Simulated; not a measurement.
Stepwise reaction of `[CH3][In]([SH])[SH]` with methanol, as a gas-phase model of exchange steps in deposition or etching. ΔE in kJ/mol.

Gas-phase electronic energies from the program, PBE0-D4/def2-TZVP geometries. CCSD(T)/CBS is the MP2 limit (def2-TZVPP, def2-QZVPP) plus CCSD(T) − MP2 in def2-TZVPP, frozen cores. This one scheme is used for every species. DFT in def2-TZVPP. B3LYP here is the variant with VWN-RPA as its local correlation; programs differ in this. def2 core potentials past Kr. For In outer-core shells are correlated without core-valence functions, which leaves a few kJ/mol of doubt a bond. One conformer a species, not always the lowest.

```tsv
step	reaction	PBE-D4	B3LYP-D4	ωB97M-V	CCSD(T)/CBS
1	`[CH3][In]([SH])[SH]` + CH₃OH → `C[O][In]([CH3])[SH]` + H₂S	67.2	65.3	67.6	64.6
2	`C[O][In]([CH3])[SH]` + CH₃OH → `C[O][In]([CH3])[O]C` + H₂S	69.3	65.5	69.8	66.0
```

Problem. By hand: ΔE of the 2 steps together at CCSD(T)/CBS.

Solution. (64.6) + (66.0) = 130.6 kJ/mol, or 65.3 kJ/mol a step.

In ΔE the steps differ by no more than 1.4 kJ/mol. All are uphill at CCSD(T)/CBS. PBE-D4 differs from CCSD(T)/CBS by 2.6 to 3.3 kJ/mol a step. Isolated molecules leave out the surface, adducts and barriers. Largest T1 diagnostic: 0.015.

Wall times of runs on species here: PBE0-D4/def2-TZVP vibrational analysis (5 runs), 2.9 s to 5.5 min each. They ran on 2 to 4 threads of AMD EPYC 7R13 or Intel Xeon Platinum 8375C (where recorded), plus one NVIDIA H100 GPU for 2 of the runs. Some shared hosts and GPUs; development build.
